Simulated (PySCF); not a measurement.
An unknown gives this computed stick spectrum. Method: TDDFT CAM-B3LYP/def2-SVPD, vertical, gas phase, core orbitals frozen in the response in PySCF 2.14.0, density-fitted response routines. Geometries: GFN2-xTB, one conformer each.

| state | E (eV) | f | main configurations (H = HOMO, L = LUMO) |
| --- | --- | --- | --- |
| S1 | 5.53 | 0.417 | H→L (94%) |
| S2 | 6.37 | 0.067 | H-1→L (94%) |
| S3 | 6.58 | 0.026 | H→L+1 (93%) |
| S4 | 6.73 | 0.0028 | H-2→L (93%) |
| S5 | 7.29 | 0.015 | H→L+2 (85%) |
| S6 | 7.32 | 0.037 | H→L+4 (92%) |
| S7 | 7.42 | 0.0039 | H-1→L+1 (59%), H→L+3 (27%) |
| S8 | 7.52 | 0.027 | H→L+3 (58%), H-1→L+1 (27%) |

Orbital energies (eV): HOMO-3 -10.62, HOMO-2 -10.41, HOMO-1 -9.09, HOMO -8.13, LUMO 0.18, LUMO+1 1.25, LUMO+2 1.92.

Task: Which candidate is it?
A. `C=Cn1ccc(F)n1`
B. `C=Cn1ncc(SC)n1`
C. `CCC/C(C#N)=N/[SiH3]`
D. `NC1=CC(F)=CN=C1`

Result: A. Its S1, at 5.53 eV, is the highest among the candidates; the nearest of the others has S1 at 4.83 eV. S1 is HOMO→LUMO (94%). Löwdin shares by element: HOMO carbon 50% or more, nitrogen 19% or more (atoms not listed hold the other 30%); LUMO carbon 52% or more, nitrogen 10% or more (atoms not listed hold the other 38%). At the same level the other candidates give, for their lowest levels:
- `C=Cn1ncc(SC)n1`: 4.81 eV (f 0.387); 5.36 eV (f 0.000); 6.06 eV (f 0.000); 6.12 eV (f 0.063); 6.13 eV (f 0.007); T1 3.37 eV; HOMO -7.50, LUMO -0.12 eV
- `CCC/C(C#N)=N/[SiH3]`: 3.78 eV (f 0.002); 6.35 eV (f 0.199); 6.36 eV (f 0.107); 6.76 eV (f 0.015); 7.20 eV (f 0.005); T1 3.20 eV; HOMO -9.11, LUMO -0.99 eV
- `Nc1cncc(F)c1`: 4.83 eV (f 0.082); 5.16 eV (f 0.004); 5.77 eV (f 0.085); 5.87 eV (f 0.080); 6.11 eV (f 0.000); T1 3.71 eV; HOMO -7.70, LUMO 0.26 eV

Conformer computed: `[CH2:1]=[CH:2][n:3]1[cH:4][cH:5][c:6]([F:7])[n:8]1`: C1–C2–N3–C4 180°.
Triplets come from the Tamm–Dancoff approximation.

Run times: 4 timed runs behind this (TDDFT CAM-B3LYP/def2-SVPD; inputs of 13 to 18 atoms) needed 74 s to 3 min of wall time each, on one thread of Arm Neoverse N1 or Intel Xeon at 2.7 GHz (where recorded). Some hosts were shared, so the times are rough.
